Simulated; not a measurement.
Values are calculated unless marked as measured or tabulated.
Species: Og. Configuration: [Rn] 5f14 6d10 7s2 7p6 (a chosen configuration; the ground configuration is not known).

Level of theory: scalar-relativistic Kohn-Sham, PBE, spin-unpolarised, spherical densities, finite nucleus; Fermi nuclear charge, rms radius 6.14 fm (estimated from 0.836 A^(1/3) + 0.57 fm); hard spherical wall at 15 bohr (a radial shooting solver on a logarithmic mesh with Libxc functionals).

Energy parts (hartree):
total: -54157.1532
kinetic: 75574.4539
electron-nucleus: -147804.6112
Hartree: 18829.2595
exchange-correlation: -756.2554

Orbitals (lengths in bohr, moments of r in powers of bohr; r(max) is where P^2 peaks):
orbital,occ.,eigenvalue (hartree),r(max),<r^4>
1s,2,-8183.804,0.004488,4.362e-08
2s,2,-1713.506,0.03068,5.092e-06
2p,6,-1232.497,0.02960,7.048e-06
3s,2,-465.7255,0.08998,0.0001844
3p,6,-338.3948,0.1006,0.0003032
3d,10,-269.7669,0.08394,0.0002504
4s,2,-137.1903,0.2001,0.003416
4p,6,-96.10248,0.2291,0.006019
4d,10,-70.06738,0.2324,0.007369
4f,14,-47.01771,0.1949,0.006471
5s,2,-37.95822,0.3962,0.04734
5p,6,-24.09003,0.4618,0.09173
5d,10,-14.39893,0.5062,0.1515
6s,2,-8.14826,0.7669,0.7074
5f,14,-5.69295,0.5453,0.2935
6p,6,-4.11511,0.9350,1.754
6d,10,-1.32646,1.147,5.592
7s,2,-1.02043,1.615,18.73
7p,6,-0.26144,2.264,111.4
7d,0,0.03680,6.812,5343
6f,0,0.09081,9.992,10880

The highest occupied level is 7p at -7.114 eV. The electron density at the nucleus is 7.185e+07 e/bohr^3 (large components only).

Time and hardware: the calculation behind this took 0.25 s of wall time on one thread (processor not recorded).
